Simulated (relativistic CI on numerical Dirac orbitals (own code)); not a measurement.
## Pu⁹⁰⁺: sensitivity of the levels to the model

Base calculation: Dirac-Coulomb-Breit CI, orbitals from a KLI potential per configuration, model QED, unscaled Slater integrals.

Configurations in the expansion (outside the closed core 1s2): 2s2, 2s 2p, 2p2, 2p 3s, 2p 3p, 2s 3s, 2s 3p, 2s 3d, 2s 4s, 2s 4p, 2s 4d, 2s 4f, 3s2, 3s 3p, 3p2. Levels of other configurations are missing.

The lowest level and the first level of each name with at least 55 % of one term (blank where a level has no safe partner in the second run):

| Level | Base (eV) | Shift (eV) |
| --- | --- | --- |
| 2s2 1S_0 | 0.0 | 0.0 |
| 2s 2p 3P°_0 | 272.1 | -43.6 |
| 2s 2p 3P°_1 | 312.9 | -30.6 |
| 2p2 3P_0 | 743.1 | -90.8 |
| 2s 2p 3P°_2 | 4859.1 | +18.9 |
| 2s 2p 1P°_1 | 4985.9 | +10.6 |
| 2p2 3P_1 | 5265.4 | -33.7 |
| 2p2 1D_2 | 5281.2 | -15.9 |
| 2p2 3P_2 | 9876.7 | +25.0 |
| 2p2 1S_0 | 9971.9 | +4.4 |
| 2s 3s 3S_1 | 19597.9 | +35.4 |
| 2s 3s 1S_0 | 19652.0 | +31.0 |
| 2s 3p 3P°_1 | 19716.9 | +25.2 |
| 2s 3p 3P°_0 | 19720.0 | +18.6 |
| 2p 3s 3P°_0 | 19924.5 | -8.4 |
| 2p 3s 3P°_1 | 19927.8 | -4.4 |
| 2p 3p 3D_1 | 19993.1 | -13.6 |
| 2p 3p 3P_0 | 20080.1 | -22.4 |
| 2s 3p 3P°_2 | 21080.5 | +36.5 |
| 2s 3p 1P°_1 | 21090.4 | +36.3 |
| 2s 3d 3D_1 | 21122.5 | +39.6 |
| 2s 3d 3D_2 | 21127.3 | +45.7 |

At this charge energies of transitions that change n are usually good to better than 1 %, and those within a shell (Δn = 0) to a few per cent.

Question: One thing was changed in a second run, which moved the levels as shown. Which?
A. QED terms removed
B. P86 correlation estimate
C. Breit term removed
D. configuration mixing switched off

Answer: C. Breit term removed. The Breit term mainly narrows fine-structure intervals, so removing it widens them.

LS names give the leading component of a level, which can be under half, so a name can repeat, a term be missing and a line seem to break the LS rules.

Cost: of two timed runs behind this, the shorter took 0.3 s of wall time and the longer 0.85 s, on one thread (processor not recorded).
